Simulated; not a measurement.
C$_{3}$H$_{7}$O, charge +1, singlet, at a GFN2-xTB geometry; WB97X/6-31G run with an electronic-structure code.

This input is right and runs as meant.

Here is a job for the program.
Input:
```yaml
crystal:
  periodic: [false, false, false]
  atoms:
    - {symbol: C, position_ang: [1.26954243, -0.51583496, 0.42347639]}
    - {symbol: C, position_ang: [0.00914533, 0.05602927, -0.04131588]}
    - {symbol: C, position_ang: [-1.26760724, -0.54379591, 0.33688306]}
    - {symbol: O, position_ang: [0.08605670, 1.08994692, -0.77297584]}
    - {symbol: H, position_ang: [1.18030343, -0.95387353, 1.41596058]}
    - {symbol: H, position_ang: [1.54213088, -1.33867750, -0.24775418]}
    - {symbol: H, position_ang: [2.07947599, 0.21060167, 0.37675653]}
    - {symbol: H, position_ang: [-2.08929776, -0.25830725, -0.31950050]}
    - {symbol: H, position_ang: [-1.52117278, -0.20226655, 1.34780334]}
    - {symbol: H, position_ang: [-1.19873495, -1.62886268, 0.40901627]}
    - {symbol: H, position_ang: [-0.74764167, 1.47342013, -1.11273667]}
basis:
  gaussian:
    orbitals: 6-31G
hamiltonian:
  xc: {name: wB97X}
total_charge: 1
```

It converges to -193.36265 Eh.

Edit:
```diff
   xc: {name: wB97X}
-total_charge: 1
+total_charge: 2
```

Question: Predict the outcome of the edited job.

Answer: The charge was typed as 2. The run ends without an error, but with the wrong result: -192.65696 Eh against -193.36265 Eh for the correct input (442.8 kcal/mol). Signs: <S^2> 0.75 in place of 0.00.

Edit:
```diff
 crystal:
-  periodic: [false, false, false]
   atoms:
```

Question: What happens when this is run?

Answer: periodic was left out. The program stops before any SCF cycle: `Error: YAML parse error: error: line 2 column 3: crystal: missing field 'lattice' (a structure is typed as 'lattice' and 'atoms', a molecule's as 'atoms' in Å alone, or read from a run's directory, 'checkpoint')`.

Edit:
```diff
   xc: {name: wB97X}
-total_charge: 1
+total_charge: 1.5
```

Question: Predict the outcome of the edited job.

Answer: The charge isn't a whole number. The program stops before any SCF cycle: `Error: invalid value for 'total_charge': a molecule in open space takes a whole number`.
